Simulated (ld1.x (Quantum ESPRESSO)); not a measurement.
# Building the RRKJ potential for lead (Pb) (PW91, fully relativistic).

The input file (ld1.x (Quantum ESPRESSO) 7.5):

```
&input
   title='Pb', zed=82., rel=2, dft='PW91', iswitch=3,
   config='[Xe] 4f14 5d10 6s2 6p1.5', rel_dist='average',
   nld=3, rlderiv=2.15, eminld=-3.0, emaxld=5.0, deld=0.02
 /
 &inputp
   pseudotype=2, tm=.false., lloc=-1, rcloc=1.60,
   nlcc=.true., new_core_ps=.true., rcore=1.70,
   file_pseudopw='Pb.UPF', file_wfcaegen='ae.wfc', file_wfcncgen='nc.wfc', file_beta='beta', file_chi='chi'
 /
2
6S  1  0   2.00   0.00  1.95  1.95  0.0
6P  2  1   1.50   0.00  1.95  1.95  0.0
 &test
   configts(1)='6s2 6p1.5'
 /
```

Command:

```bash
ld1.x < Pb.in > Pb.out
```

Resulting log (shortened: banner, matrices, multipoles, cross overlaps and the repeated all-electron block are left out):

```
[... start of the log left out ...]
     s(6P/6P) =  1.000000  <r> =   3.2919  <r2> =   12.5135  r(max) =   2.6665

     ------------------------ End of All-electron run ------------------------

     --------------------- Generating NC pseudopotential ---------------------

      Generating local potential from pseudized AE potential:
      Matching radius rcloc =   1.6000

      Local pseudo, rcloc= 1.597 Estimated cut-off energy=     9.79 Ry

      Computing core charge for nlcc:

       r > 1.70 : true rho core
      Core charge pseudized with two Bessel functions
      Integrated core pseudo-charge :  18.91

     Fully relativistic calculation: |psi|^2

     Wfc 6S LC norm =  0.99989734 SC norm =  0.00009807 missing  0.00000459

     Wfc 6P LC norm =  0.99993834 SC norm =  0.00006128 missing  0.00000039

     Wfc 6P LC norm =  0.99995385 SC norm =  0.00003961 missing  0.00000655
     Message from routine compute phi:
     negative determinant

      ld=   0.008109 f2ae  1.044134 faenor  0.364043
           0        1282        1281   98.818096677748585

 %%%%%%%%%%%%%%%%%%%%%%%%%%%%%%%%%%%%%%%%%%%%%%%%%%%%%%%%%%%%%%%%%%%%%%%%%%%%%%
     Error in routine compute_chi (1):
     n is too large
 %%%%%%%%%%%%%%%%%%%%%%%%%%%%%%%%%%%%%%%%%%%%%%%%%%%%%%%%%%%%%%%%%%%%%%%%%%%%%%

     stopping ...
```

The run stopped because the Bessel-function wave could not be built (negative determinant in compute_phi), and the routine for χ then failed on it.

The run took about 0.15 s on one core of a shared server CPU.
